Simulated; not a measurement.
All-electron atom: No2+ in [Rn] 5f14 (the NIST ground configuration).

Calculated with a radial shooting solver on a logarithmic mesh with Libxc functionals: scalar-relativistic Kohn-Sham, PBE, spin-unpolarised, spherical densities, finite nucleus; Fermi nuclear charge, rms radius 5.9 fm (estimated from 0.836 A^(1/3) + 0.57 fm).

Energy parts (eV):
total: -994329.29
kinetic: 1228739.53
electron-nucleus: -2570914.69
Hartree: 363390.27
exchange-correlation: -15544.40

Orbitals (lengths in bohr, moments of r in powers of bohr):
orbital,occ.,eigenvalue (eV),<r^4>,<1/r>
1s,2,-149953.2,1.106e-07,149.8
2s,2,-29227.64,0.00001432,35.39
2p,6,-23271.20,0.00001473,27.63
3s,2,-7622.149,0.0005037,12.89
3p,6,-6006.215,0.0006587,10.75
3d,10,-4822.577,0.0005177,9.832
4s,2,-2061.151,0.009679,5.651
4p,6,-1535.686,0.01430,4.814
4d,10,-1084.525,0.01750,4.337
4f,14,-634.1669,0.01737,3.996
5s,2,-486.9772,0.1544,2.627
5p,6,-317.5154,0.2665,2.217
5d,10,-161.6802,0.5100,1.864
5f,14,-20.9464,4.170,1.284
6s,2,-78.8700,3.836,1.103
6p,6,-40.7640,11.27,0.8316

The highest occupied level is 5f at -20.946 eV. Summed over all electrons, <r^2> = 51.22 bohr^2, which gives a Langevin (diamagnetic) susceptibility term of -40.6 x 10^-6 cm^3/mol.

Run time: the calculation behind this took 0.18 s of wall time on one thread (processor not recorded).
